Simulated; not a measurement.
All-electron atom: Cf LXXIII in [Ar] 3d8. Method: scalar-relativistic Kohn-Sham, PBE, spin-polarised, spherical densities, finite nucleus; open shells are filled with parallel spins first (spin-orbit coupling, left out, can overturn this in heavy ions); Fermi nuclear charge, rms radius 5.84 fm (estimated from 0.836 A^(1/3) + 0.57 fm); computed with a radial shooting solver on a logarithmic mesh with Libxc functionals.

Radial electron density D(r) = 4 pi r^2 rho(r):

| r (bohr) | D(r) (e/bohr) | spin D(r) |
|---|---|---|
| 0.001499 | 49.13 | -0.000840 |
| 0.00186 | 61.88 | -0.00104 |
| 0.002309 | 76.55 | -0.00126 |
| 0.002865 | 92.65 | -0.00148 |
| 0.003556 | 109.2 | -0.00168 |
| 0.004413 | 124.5 | -0.00180 |
| 0.005434 | 136.1 | -0.00174 |
| 0.006744 | 142.9 | -0.00124 |
| 0.00837 | 142.9 | 0.000433 |
| 0.01039 | 136.6 | 0.00547 |
| 0.01289 | 127.8 | 0.0202 |
| 0.016 | 123.2 | 0.0618 |
| 0.01986 | 130.1 | 0.174 |
| 0.02445 | 149.2 | 0.439 |
| 0.03035 | 174.2 | 1.07 |
| 0.03766 | 187.3 | 2.39 |
| 0.04674 | 175.5 | 4.82 |
| 0.05801 | 146.5 | 8.59 |
| 0.072 | 127.3 | 13.2 |
| 0.08936 | 134.6 | 17.0 |
| 0.11 | 146.5 | 17.5 |
| 0.1365 | 128.2 | 13.9 |
| 0.1695 | 77.50 | 7.90 |
| 0.2103 | 29.60 | 2.99 |
| 0.261 | 6.533 | 0.683 |
| 0.324 | 0.7446 | 0.0837 |
| 0.4021 | 0.03791 | 0.00470 |

D(r) has 3 maxima, at r = 0.00748, 0.0383, 0.111 bohr, and minima at 0.0160, 0.0749 bohr, inside which lie 1.85, 11.00 electrons.

The run behind this took 0.14 s of wall time on one thread (processor not recorded).
